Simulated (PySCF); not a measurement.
Magnetic shielding above rings: a mixed set.

NICS is the negative of the GIAO shielding at a point without a nucleus: at the ring centre (0) and 1 Å above and below it (1); zz is the component along the ring normal. Level: GIAO PBE0/pcSseg-1 (PySCF, non-relativistic, gas phase) on the GFN2-xTB geometries, one conformer each. Atom numbers follow the mapped SMILES.

Task: Order these rings by mean NICS(1)zz, lowest (most negative) first (ppm).
A. ring C6–C7–C8–C9–O10 in `[CH3:1][C@@H:2]1[CH2:3][P@+:4]1([CH3:5])[c:6]1[cH:7][cH:8][cH:9][o:10]1` (charge +1)
B. ring C3–C4–C5–C6–C9–P11 in `[CH2:1]=[CH:2][c:3]1[cH:4][cH:5][c:6]([C:7]#[N:8])[c:9]([CH3:10])[p:11]1`
C. ring C2–C3–C4–C5–C10 in `[F:1][C:2]1=[CH:3][CH2:4][C@H:5]([C:6]([Cl:7])([Cl:8])[Cl:9])[CH2:10]1`
D. ring C6–C7–C8–C9–N10–C11 in `[CH:1]#[C:2][P:3]([CH:4]=[CH2:5])[c:6]1[cH:7][cH:8][cH:9][n:10][cH:11]1`
E. ring C3–C4–C5–C6–C7–C8 in `[CH3:1][O:2][c:3]1[cH:4][cH:5][cH:6][c:7]2[c:8]1[C@H:9]([F:10])[CH2:11][O:12]2`
F. ring Si4–C5–C6–C8 in `[CH:1]#[C:2][SiH2:3][Si@H:4]1[CH2:5][C@@H:6]([F:7])[CH2:8]1`

Result: D (-28.1), A (-26.2), E (-23.9), B (-22.4), C (-4.0), F (4.0).

```
                      SMILES                                                    ring  NICS(0)  NICS(1)  NICS(1)zz  HOMA  rms pucker (Å)  ring atoms with four or more neighbours
           C#CP(C=C)c1cccnc1       6-membered ring with N; formal bonds all aromatic     -6.8    -11.0      -28.1  0.99            0.00                                        0
   C[C@@H]1C[P@+]1(C)c1ccco1       5-membered ring with O; formal bonds all aromatic    -11.8    -10.5      -26.2  0.53            0.00                                        0
      COc1cccc2c1[C@H](F)CO2        6-membered carbocycle; formal bonds all aromatic     -9.8    -10.4      -23.9  1.00            0.00                                        0
         C=Cc1ccc(C#N)c(C)p1       6-membered ring with P; formal bonds all aromatic     -6.7     -9.7      -22.4  0.88            0.00                                        0
  FC1=CC[C@H](C(Cl)(Cl)Cl)C1  5-membered carbocycle; formal bonds 1 double, 4 single     -5.2     -3.3       -4.0     –            0.05                                        3
C#C[SiH2][Si@H]1C[C@@H](F)C1        4-membered ring with Si; formal bonds all single     -1.3     -1.9        4.0     –            0.09                                        4
```

NICS(0) gives another order. The isotropic NICS(1) gives the same order. Over the 4 rings with a HOMA value its correlation coefficient with NICS(1)zz is 0.13. HOMA uses Krygowski's 1993 parameters; it is left out where a ring has a four-coordinate atom, a triple bond, no multiple bond or a kind of bond without parameters. NICS(1) and NICS(1)zz are means over the two faces.

Cost: 6 timed runs behind this (PBE0/pcSseg-1 NMR shielding; inputs of 16 to 22 atoms) took 50 s to 1.7 min of wall time each (median 62 s), on one thread of Arm Neoverse V1 or Intel Xeon at 2.5 GHz (where recorded). Some hosts were shared, so the times are rough.
